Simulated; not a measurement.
Reactions of AlBGeH$_{6}$, SMILES `[AlH2][BH][GeH3]`.

Program: an electronic-structure code. Geometries: PBE0-D4/def2-TZVP. ΔE: electronic, gas phase. CCSD(T)/CBS is the MP2 limit (def2-TZVPP, def2-QZVPP) plus CCSD(T) − MP2 in def2-TZVPP, frozen cores. This one scheme is used for every species. For Ge, Se outer-core shells are correlated without core-valence functions, which leaves a few kJ/mol of doubt a bond. Scalar relativity is left out up to krypton. One conformer a species, not always the lowest.

(1) Order these by ΔE at CCSD(T)/CBS, lowest first. (An estimate is asked.)
A. `[AlH2][BH][GeH3]` + `[GeH3][SeH]` → `[GeH3][Se][GeH3]` + `[BH2][AlH2]`
B. `[AlH2][BH][GeH3]` + `[CH3][AlH][SiH2]C` → `C[B]([AlH2])[GeH3]` + `[CH3][AlH][SiH3]`
C. `[AlH2][BH][GeH3]` + `CC(O)=S` → `CC(=S)[O][GeH3]` + `[BH2][AlH2]`
D. `[AlH2][BH][GeH3]` → `[BH2][AlH2]` + `[GeH2]`
E. `[AlH2][BH][GeH3]` + CH₃NH₂ → `CN[BH][GeH3]` + `[AlH3]`
F. `[AlH2][BH][GeH3]` + `F[SiH](Cl)Cl` → `[AlH2][BH]Cl` + `F[SiH](Cl)[GeH3]`
G. `[AlH2][BH][GeH3]` + CH₃SH → `CS[BH][GeH3]` + `[AlH3]`
H. `[AlH2][BH][GeH3]` + `C[SeH]` → `C[Se][BH][AlH2]` + GeH₄

Largest T1 diagnostic: 0.017, for `CC(O)=S`.

Results:

(1) E (-176.5 kJ/mol), G (-133.1 kJ/mol), H (-111.9 kJ/mol), A (-57.1 kJ/mol), B (-9.0 kJ/mol), F (+0.2 kJ/mol), C (+9.4 kJ/mol), D (+176.2 kJ/mol).

Wall-clock times of runs on species here (3 to 13 atoms): PBE0-D4/def2-TZVPP single point (21 runs), 0.35 to 17 s each; PBE0-D4/def2-TZVP vibrational analysis (17 runs), 3 s to 4.2 min each. They ran on 2 to 4 threads of various Arm Neoverse and Intel Xeon processors (where recorded). Some hosts were shared, and the program was a development build.
